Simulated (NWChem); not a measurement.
```json
[
 {"": "A", "SMILES": "Fc1cscn1", "formula": "C3H2FNS", "geometry optimised at": "PBE0/def2-SVP"},
 {"": "B", "SMILES": "[F][Ge][NH2]", "formula": "GeNH2F, singlet", "geometry optimised at": "PBE0/def2-SVP"},
 {"": "C", "SMILES": "[GaH2][AsH2]", "formula": "GaAsH4", "geometry optimised at": "PBE-D3(BJ)/def2-SVP"},
 {"": "D", "SMILES": "F[SiH2]/N=C\\[SiH3]", "formula": "CH6FNSi2", "geometry optimised at": "PBE0/def2-SVP"}
]
```

**Question.** Rank by dipole moment, lowest first, as NWChem gives it at M06-L/def2-SVP. Flexible species stand in one conformer each, which need not be the lowest.

**Answer.** C (0.46 D), D (1.27 D), A (2.24 D), B (2.57 D)
